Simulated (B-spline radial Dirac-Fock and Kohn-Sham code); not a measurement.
Model: relaxed Dirac-Fock hole states (ΔSCF) with Breit and QED corrections and a finite nucleus. Program: a radial B-spline solver. The model has no electron correlation.

Question: An atom or ion in its tabulated ground configuration has these computed binding energies (the last is its least bound level). Which is it?

| level | binding energy (eV) |
| --- | --- |
| 2s | 27759.5 |
| 2p3/2 | 21041.6 |
| 3s | 7392.9 |
| 3d3/2 | 4932.1 |
| 5p3/2 | 445.8 |
| 6s | 209.0 |
| 6p3/2 | 152.7 |

Answer: Fm⁹⁺: Z = 100 with 91 electrons, [Rn] 5f5.

Question: An atom or ion in its tabulated ground configuration has these computed binding energies (the last is its least bound level). Which is it?

```
level  binding energy (eV)
   2s               4277.5
2p1/2               3981.2
2p3/2               3791.3
3p3/2                864.0
3d3/2                655.1
   4s                333.3
   4d                217.0
```

Answer: Cd¹¹⁺: Z = 48 with 37 electrons, [Kr] 4d1.

Question: Identify the element and charge state from the binding energies below (tabulated ground configuration; the least bound level is included).

```
level  binding energy (eV)
    K             107336.1
   L3              16448.0
   M2               5227.0
   N1               1822.1
   N2               1666.8
   N7                851.0
 O2,3                668.8
```

Answer: Ac²³⁺: Z = 89 with 66 electrons, [Kr] 4d10 4f14 5s2 5p4. The hydrogen-like estimate √(E/Ry) = 88.8 for the K level lies 0.2 below Z (screening lowers it, relativity raises it); the outermost level, at 668.8 eV, fixes the charge.

Question: Identify the element and charge state from the binding energies below (tabulated ground configuration; the least bound level is included).

```
level  binding energy (eV)
   2s              18752.3
   4s               1267.1
4p1/2               1119.8
4d3/2                713.9
5p3/2                252.6
5d3/2                167.5
   6s                120.4
```

Answer: Fr⁸⁺: Z = 87 with 79 electrons, [Xe] 4f14 5d10 6s1.
